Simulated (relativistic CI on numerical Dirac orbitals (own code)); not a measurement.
## Level scheme of No⁸⁰⁺

Computed by Dirac-Coulomb-Breit CI, separate exchange-only KLI orbitals for each configuration, a model potential for QED, unscaled Slater integrals (own radial code, finite nucleus).

CI space (outside the closed core [Ne]): 3s2 3p6 3d4, 3s2 3p5 3d5, 3s2 3p4 3d6, 3s 3p6 3d5, 3p6 3d6, 3s 3p5 3d6, 3s2 3p6 3d3 4s, 3s2 3p6 3d3 4p, 3s2 3p6 3d3 4d, 3s2 3p5 3d4 4s, 3s2 3p6 3d3 4f, 3s2 3p6 3d2 4s2, 3s2 3p6 3d2 4s 4p, 3s 3p6 3d4 4s, 3s2 3p6 3d2 4s 4d, 3s2 3p6 3d3 5s. Levels of other configurations are missing.

The lowest level is 3s2 3p6 3d4 3P_0, with 62 % of that term; Hund's rules for 3s2 3p6 3d4 give 5D with J = 0, of which the calculation keeps J, while another term leads.

```
No.  Configuration  Term  J   E (eV)   %  Next component (%)  Lifetime (s)           jj configuration (%)
  1    3s2 3p6 3d4    3P  0     0.00  62               21 5D                                3d3/2^4 (100)
  2    3s2 3p6 3d4    5D  1   314.36  51               49 3P      2.80e-09            3d3/2^3 3d5/2 (100)
  3    3s2 3p6 3d4    1G  4   329.69  28               27 3F                          3d3/2^3 3d5/2 (100)
  4    3s2 3p6 3d4    1D  2   338.62  22               21 3D      3.24e-06             3d3/2^3 3d5/2 (99)
  5    3s2 3p6 3d4    3F  3   342.93  33               20 3G      1.28e-04             3d3/2^3 3d5/2 (99)
  6    3s2 3p6 3d4    5D  2   640.08  62               15 3P      1.75e-09           3d3/2^2 3d5/2^2 (99)
  7    3s2 3p6 3d4    5D  0   641.90  68               25 1S      1.38e-09          3d3/2^2 3d5/2^2 (100)
  8    3s2 3p6 3d4    3H  4   644.17  41               30 5D      2.78e-09          3d3/2^2 3d5/2^2 (100)
  9    3s2 3p6 3d4    5D  3   648.66  46               24 3G      2.82e-09           3d3/2^2 3d5/2^2 (99)
 10    3s2 3p6 3d4    3H  5   650.65  65               35 3G      6.09e-09          3d3/2^2 3d5/2^2 (100)
 11    3s2 3p6 3d4    1I  6   653.32  58               42 3H      1.59e-05          3d3/2^2 3d5/2^2 (100)
 12    3s2 3p6 3d4    3D  1   663.47  48               36 3P      3.30e-09           3d3/2^2 3d5/2^2 (99)
 13    3s2 3p6 3d4    3F  3   664.27  44               27 3G      4.71e-09          3d3/2^2 3d5/2^2 (100)
 14    3s2 3p6 3d4    3G  4   665.19  48               43 1G      1.68e-08          3d3/2^2 3d5/2^2 (100)
 15    3s2 3p6 3d4    3F  2   669.62  34               29 3P      1.00e-08          3d3/2^2 3d5/2^2 (100)
 16    3s2 3p6 3d4    3F  2   689.64  57               26 3P      3.24e-09           3d3/2^2 3d5/2^2 (99)
 17    3s2 3p6 3d4    3F  4   697.36  64               31 1G      1.16e-08          3d3/2^2 3d5/2^2 (100)
 18    3s2 3p6 3d4    1D  2   720.35  56               22 3P      8.21e-08           3d3/2^2 3d5/2^2 (99)
 19    3s2 3p6 3d4    1S  0   749.52  63               36 3P      2.24e-08           3d3/2^2 3d5/2^2 (99)
 20    3s2 3p5 3d5   3F°  4   789.08  31              24 5D°      2.16e-11             3p3/2^3 3d5/2 (99)
 21    3s2 3p5 3d5   3P°  2   797.86  24              19 3D°      2.04e-11             3p3/2^3 3d5/2 (99)
 22    3s2 3p5 3d5   3D°  3   813.31  30              16 5P°      2.00e-11             3p3/2^3 3d5/2 (99)
 23    3s2 3p5 3d5   3D°  1   858.77  33              21 3P°      1.62e-13             3p3/2^3 3d5/2 (99)
 24    3s2 3p6 3d4    5D  4   971.50  45               24 3H      1.53e-09            3d3/2 3d5/2^3 (100)
 25    3s2 3p6 3d4    5D  3   973.87  41               37 3F      1.39e-09            3d3/2 3d5/2^3 (100)
 26    3s2 3p6 3d4    3H  6   980.90  58               42 1I      3.42e-09            3d3/2 3d5/2^3 (100)
 27    3s2 3p6 3d4    3G  5   981.81  65               35 3H      2.73e-09            3d3/2 3d5/2^3 (100)
 28    3s2 3p6 3d4    3D  1   982.36  39               31 3P      1.19e-09            3d3/2 3d5/2^3 (100)
 29    3s2 3p6 3d4    3F  2   995.97  45               34 3P      1.89e-09             3d3/2 3d5/2^3 (99)
 30    3s2 3p6 3d4    3D  3   998.15  37               28 1F      2.50e-09            3d3/2 3d5/2^3 (100)
 31    3s2 3p6 3d4    1S  0  1009.73  59               35 3P      3.27e-09             3d3/2 3d5/2^3 (98)
 32    3s2 3p6 3d4    1G  4  1021.33  58               25 3F      3.05e-09            3d3/2 3d5/2^3 (100)
 33    3s2 3p6 3d4    3F  3  1022.95  62               33 1F      2.78e-09            3d3/2 3d5/2^3 (100)
 34    3s2 3p6 3d4    3P  1  1024.55  83               13 3D      2.06e-09            3d3/2 3d5/2^3 (100)
 35    3s2 3p6 3d4    1D  2  1027.56  47               26 3P      3.06e-09             3d3/2 3d5/2^3 (99)
 36    3s2 3p5 3d5   7P°  4  1094.60  29              25 5D°      1.54e-11   3p3/2^3 3d3/2^3 3d5/2^2 (99)
 37    3s2 3p5 3d5   3F°  3  1105.86  21              20 5P°      1.43e-11   3p3/2^3 3d3/2^3 3d5/2^2 (99)
 38    3s2 3p5 3d5   3H°  6  1107.32  41              27 5G°      2.52e-11   3p3/2^3 3d3/2^3 3d5/2^2 (99)
 39    3s2 3p5 3d5   5F°  5  1107.64  30              26 3G°      1.99e-11  3p3/2^3 3d3/2^3 3d5/2^2 (100)
 40    3s2 3p5 3d5   3F°  2  1110.99  23              19 5P°      3.98e-12  3p3/2^3 3d3/2^3 3d5/2^2 (100)
 41    3s2 3p5 3d5   3I°  7  1112.27  49              28 5H°      4.46e-11  3p3/2^3 3d3/2^3 3d5/2^2 (100)
 42    3s2 3p5 3d5   3P°  1  1115.36  28              26 5P°      1.63e-11   3p3/2^3 3d3/2^3 3d5/2^2 (99)
 43    3s2 3p5 3d5   3F°  4  1117.02  34              19 1G°      1.70e-11   3p3/2^3 3d3/2^3 3d5/2^2 (99)
 44    3s2 3p5 3d5   3F°  3  1119.11  21              20 5D°      5.46e-12   3p3/2^3 3d3/2^3 3d5/2^2 (99)
 45    3s2 3p5 3d5   3H°  6  1129.84  45              22 1I°      4.27e-11  3p3/2^3 3d3/2^3 3d5/2^2 (100)
 46    3s2 3p5 3d5   3F°  4  1131.53  42              18 5F°      2.36e-12   3p3/2^3 3d3/2^3 3d5/2^2 (99)
 47    3s2 3p5 3d5   3P°  2  1132.87  22              13 3D°      1.09e-12   3p3/2^3 3d3/2^3 3d5/2^2 (99)
 48    3s2 3p5 3d5   3G°  5  1134.23  34              25 3H°      3.24e-12   3p3/2^3 3d3/2^3 3d5/2^2 (99)
 49    3s2 3p5 3d5   3D°  3  1134.98  31              26 3F°      2.75e-12   3p3/2^3 3d3/2^3 3d5/2^2 (99)
 50    3s2 3p5 3d5   3G°  4  1136.01  25              24 3F°      1.80e-11  3p3/2^3 3d3/2^3 3d5/2^2 (100)
 51    3s2 3p5 3d5   3G°  5  1139.38  42              25 3H°      9.84e-13  3p3/2^3 3d3/2^3 3d5/2^2 (100)
 52    3s2 3p5 3d5   3D°  2  1143.53  32              22 3F°      1.02e-12  3p3/2^3 3d3/2^3 3d5/2^2 (100)
 53    3s2 3p5 3d5   3D°  1  1147.34  37              24 1P°      8.53e-12   3p3/2^3 3d3/2^3 3d5/2^2 (99)
 54    3s2 3p5 3d5   3F°  2  1154.71  24              20 1D°      1.70e-12   3p3/2^3 3d3/2^3 3d5/2^2 (99)
 55    3s2 3p5 3d5   3G°  3  1162.94  18              18 1F°      4.28e-13   3p3/2^3 3d3/2^3 3d5/2^2 (99)
 56    3s2 3p5 3d5   3G°  5  1165.36  39              25 1H°      6.96e-13  3p3/2^3 3d3/2^3 3d5/2^2 (100)
 57    3s2 3p5 3d5   3P°  0  1171.49  56              44 5D°      1.67e-13  3p3/2^3 3d3/2^3 3d5/2^2 (100)
 58    3s2 3p5 3d5   3D°  2  1172.37  37              22 3P°      2.37e-12   3p3/2^3 3d3/2^3 3d5/2^2 (99)
 59    3s2 3p5 3d5   3G°  4  1173.48  31              30 3F°      4.07e-13  3p3/2^3 3d3/2^3 3d5/2^2 (100)
 60    3s2 3p5 3d5   3D°  1  1179.92  23              23 5F°      1.43e-13   3p3/2^3 3d3/2^3 3d5/2^2 (99)
 61    3s2 3p5 3d5   3P°  1  1187.83  40              30 3D°      4.73e-12   3p3/2^3 3d3/2^3 3d5/2^2 (98)
 62    3s2 3p5 3d5   3F°  3  1190.43  40              26 1F°      1.75e-12   3p3/2^3 3d3/2^3 3d5/2^2 (99)
 63    3s2 3p5 3d5   3F°  3  1192.30  23              22 3G°      1.59e-13   3p3/2^3 3d3/2^3 3d5/2^2 (99)
 64    3s2 3p5 3d5   3P°  0  1193.67  76              17 5D°      6.40e-12   3p3/2^3 3d3/2^3 3d5/2^2 (99)
 65    3s2 3p5 3d5   3D°  2  1195.13  29              18 5F°      1.51e-13   3p3/2^3 3d3/2^3 3d5/2^2 (99)
 66    3s2 3p5 3d5   1G°  4  1195.22  27              25 3H°      1.34e-13   3p3/2^3 3d3/2^3 3d5/2^2 (99)
 67    3s2 3p5 3d5   3F°  3  1204.05  28              24 3G°      1.55e-13   3p3/2^3 3d3/2^3 3d5/2^2 (99)
 68    3s2 3p5 3d5   3D°  1  1207.36  26              20 1P°      1.39e-13   3p3/2^3 3d3/2^3 3d5/2^2 (99)
 69    3s2 3p5 3d5   3D°  2  1209.64  31              26 3F°      1.50e-13   3p3/2^3 3d3/2^3 3d5/2^2 (99)
 70    3s2 3p6 3d4    3F  4  1313.61  44               20 1G      1.22e-09                  3d5/2^4 (100)
```

Energies count from the lowest computed level; ° marks odd parity; lifetimes are radiative, by E1, M1, E2, M2, E3 decay to levels of this space only; some are left blank where a channel outside the calculation adds to the decay or the decay crosses a small, uncertain gap. Filled j subshells are mostly left out of the jj labels.

The mean weight of the leading LS term, summed over parents, in these 70 levels is 41 %, and that of the leading jj configuration (from the same eigenvectors) 99 %, so jj coupling describes them better and the LS labels are nominal.

At this charge energies of transitions that change n are usually good to better than 1 %, and those within a shell (Δn = 0) to a few per cent.

LS names give the leading component of a level, which can be under half, so a name can repeat, a term be missing and a line seem to break the LS rules.

Cost: the run behind this took 2.3 s (wall time) on one thread (processor not recorded).
